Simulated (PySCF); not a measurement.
Spectrum to structure. Theory: TDDFT PBE0/def2-SVPD, vertical, gas phase, core orbitals frozen in the response in PySCF 2.14.0, density-fitted response routines. Geometries: GFN2-xTB, one conformer each.

| state | E (eV) | f |
| --- | --- | --- |
| S1 | 5.27 | 0.0019 |
| S2 | 5.52 | 0.0001 |
| S3 | 5.63 | 0.0019 |
| S4 | 5.77 | 0.013 |
| S5 | 5.95 | 0.0079 |
| S6 | 6.14 | 0.0077 |
| S7 | 6.37 | 0.039 |
| S8 | 6.42 | 0.021 |

Triplets computed (Tamm–Dancoff): 5.04, 5.33, 5.46 eV.

Orbital energies (eV): HOMO-3 -9.34, HOMO-2 -8.51, HOMO-1 -6.80, HOMO -6.45, LUMO 0.06, LUMO+1 0.34, LUMO+2 0.50.

**Question.** Which candidate is it?
A. `[SiH3]CCO[C@H]1C[SiH2]1`
B. `[SiH2]1N([SiH2][C@@H]([SiH3])N1)C`
C. `C[C@@H]1C[C@H]1[SiH2]O[SiH3]`
D. `C=N[Si@@H](N)C[SiH2][SiH3]`

**Answer.** B. Its S1 lies at 5.27 eV; the nearest of the others has S1 at 6.17 eV. S1 is HOMO→LUMO (93%). Löwdin shares by element: HOMO nitrogen 53%, carbon 13% or more, silicon 7% or more (atoms not listed hold the other 27%); LUMO silicon 38%, carbon 7% or more (atoms not listed hold the other 55%). At the same level the other candidates give, for their lowest levels:
- `[SiH3]CCO[C@H]1C[SiH2]1`: 6.17 eV (f 0.167); 6.32 eV (f 0.022); 6.35 eV (f 0.004); 6.55 eV (f 0.002); 6.83 eV (f 0.005); T1 4.76 eV; HOMO -6.93, LUMO 0.07 eV
- `C=N[Si@@H](N)C[SiH2][SiH3]`: 4.04 eV (f 0.000); 5.16 eV (f 0.004); 6.17 eV (f 0.017); 6.29 eV (f 0.020); 6.29 eV (f 0.047); T1 3.41 eV; HOMO -7.06, LUMO -0.98 eV
- `C[C@@H]1C[C@H]1[SiH2]O[SiH3]`: 6.72 eV (f 0.012); 6.94 eV (f 0.007); 7.35 eV (f 0.001); 7.47 eV (f 0.003); 7.56 eV (f 0.010); T1 6.52 eV; HOMO -7.78, LUMO 0.03 eV

Run times: 4 timed runs behind this (TDDFT PBE0/def2-SVPD; inputs of 19 atoms) took 55 s to 2.5 min of wall time each, on one thread of Arm Neoverse N1 or Intel Xeon at 2.5 GHz (where recorded). Some hosts were shared, so the times are rough.
